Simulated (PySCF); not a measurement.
Predicted microwave data (PBE0-D3(BJ)/def2-SVP geometry optimisation, gas phase in PySCF) for one isomer of C10H7F:

```
Rotational constants : A = 1656, B = 821.0, C = 608.7 MHz
Dipole components    : |μa| = 0.56 D, |μb| = 1.17 D, |μc| = 0.46 D
Inertial defect      : -90.47 u·Å²
κ                    : -0.59
```

Question: Which structure is it? (One computed conformer of each.)
A. 1-fluoronaphthalene, `FC1=CC=CC2=CC=CC=C12`
B. 2-fluoronaphthalene, `FC1=CC2=CC=CC=C2C=C1`
C. `[CH:1]#[C:2][CH2:3][c:4]1[cH:5][c:6]([F:7])[cH:8][c:9]2[c:10]1[CH2:11]2` with C2–C3–C4–C5 85°

Answer: C. It is C#CCc1cc(F)cc2c1C2, an asymmetric top, point group C1. The candidates at the same level (rigid rotor, commonest isotopes):

| SMILES | A (MHz) | B (MHz) | C (MHz) | μa (D) | μb (D) | μc (D) | Δ (u·Å²) | point group | rotor |
| --- | --- | --- | --- | --- | --- | --- | --- | --- | --- |
| Fc1ccc2ccccc2c1 | 2853 | 808.1 | 629.7 | 1.34 | 0.55 | 0.00 | 0.00 | Cs | asymmetric top |
| Fc1cccc2ccccc12 | 1924 | 1125 | 709.8 | 0.59 | 1.09 | 0.00 | 0.00 | Cs | asymmetric top |
| C#CCc1cc(F)cc2c1C2 | 1656 | 821.0 | 608.7 | 0.56 | 1.17 | 0.46 | -90.47 | C1 | asymmetric top |

`Fc1cccc2ccccc12` has B 37 % too high; `Fc1ccc2ccccc2c1` has A 72 % too high. No structure here is proved a minimum.

Time and hardware: 3 timed runs behind this (PBE0-D3(BJ)/def2-SVP geometry optimisation; inputs of 18 atoms) needed 89 s to 2.1 min of wall time each, on one thread of AMD EPYC 9R14 (where recorded). Some hosts were shared with other jobs, which can slow a run.
